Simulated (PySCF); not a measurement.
A side-by-side comparison of computed properties.

First species: C4H9B.
Atom-mapped SMILES: `[CH2:1]=[C:2]([CH3:3])[BH:4][CH3:5]` (hydrogens: H6, H7 on C1; H8, H9, H10 on C3; H11 on B4; H12, H13, H14 on C5)

Second species: C₅H₉BF₃P.
SMILES: `C#C[P@H+](CCC)[B-](F)(F)F`

Levels: PBE0/def2-SVPD for dipole moment, HOMO energy, LUMO energy, HOMO–LUMO gap, static isotropic polarisability and electronic spatial extent ⟨r²⟩ about the centre of nuclear charge; TDDFT PBE0/def2-SVPD for lowest singlet excitation; TDA PBE0/def2-SVPD for lowest triplet excitation (Tamm–Dancoff); ΔSCF PBE0/def2-SVPD for vertical ionisation energy; PBE0-D3(BJ)/def2-SVP for rotational constant A and rotational constant C. Geometries: PBE0-D3(BJ)/def2-SVP. Each structure is a single optimised conformer of the isolated species, non-relativistic unless stated; the electronic structure was computed with PySCF and density fitting.

The conformers computed, where there is a choice (atom-mapped SMILES and torsion angles):
- `[CH2:1]=[C:2]([CH3:3])[BH:4][CH3:5]`: C1–C2–B4–C5 180°
- `[CH:1]#[C:2][P@H+:3]([CH2:4][CH2:5][CH3:6])[B-:7]([F:8])([F:9])[F:10]`: C2–P3–C4–C5 54°, P3–C4–C5–C6 -179°, C2–P3–B7–F8 -179°

Values for the first species:

| Item | Value |
| --- | --- |
| Dipole moment | 0.70 D |
| HOMO energy | -7.72 eV |
| LUMO energy | -1.52 eV |
| HOMO–LUMO gap | 6.20 eV |
| Lowest singlet excitation | 5.32 eV |
| Lowest triplet excitation (Tamm–Dancoff) | 3.48 eV |
| Static isotropic polarisability | 66.5 au |
| Vertical ionisation energy | 9.78 eV |
| Electronic spatial extent ⟨r²⟩ about the centre of nuclear charge | 535 bohr² |
| Rotational constant A | 8.070 GHz |
| Rotational constant C | 2.513 GHz |

Problem. Estimate the same properties for the second species, and the change in each.

Solution. 
```
                                                         property      first      second  second less first
                                                    dipole moment     0.70 D      6.19 D            +5.49 D
                                                      HOMO energy   -7.72 eV    -8.11 eV           -0.39 eV
                                                      LUMO energy   -1.52 eV    -1.02 eV           +0.50 eV
                                                    HOMO–LUMO gap    6.20 eV     7.09 eV           +0.89 eV
                                        lowest singlet excitation    5.32 eV     5.50 eV           +0.18 eV
                         lowest triplet excitation (Tamm–Dancoff)    3.48 eV     4.72 eV           +1.24 eV
                                  static isotropic polarisability    66.5 au    101.3 au           +34.8 au
                                       vertical ionisation energy    9.78 eV     9.90 eV           +0.12 eV
electronic spatial extent ⟨r²⟩ about the centre of nuclear charge  535 bohr²  2144 bohr²        +1609 bohr²
                                            rotational constant A  8.070 GHz   1.410 GHz         -6.660 GHz
                                            rotational constant C  2.513 GHz   0.524 GHz         -1.989 GHz
```

On the first: S1 lies 0.88 eV below the HOMO–LUMO gap; its leading configuration is HOMO−1→LUMO, weight 0.99. The vertical singlet–triplet gap S1 − T1 is 1.84 eV (TDDFT singlet less Tamm–Dancoff triplet; S1: HOMO−1→LUMO, weight 0.99; T1: HOMO→LUMO, weight 0.93).

On the second: The polarisability is 15.00 Å³ as a volume (1 au = 0.148185 Å³), or 1.18 au for each of the 86 electrons. The dipole matches unit charges of opposite sign 1.29 Å apart (1 e·Å = 4.8032 D).

Wall times with 14 to 19 atoms in the input: PBE0-D3(BJ)/def2-SVP geometry optimisation (2 runs), 66 s to 4.3 min each; TDDFT PBE0/def2-SVPD (2 runs), 1.8 to 7.3 min each. They ran on one thread of Arm Neoverse V2. Each time covers all that its run computed. The hosts were shared with other jobs.
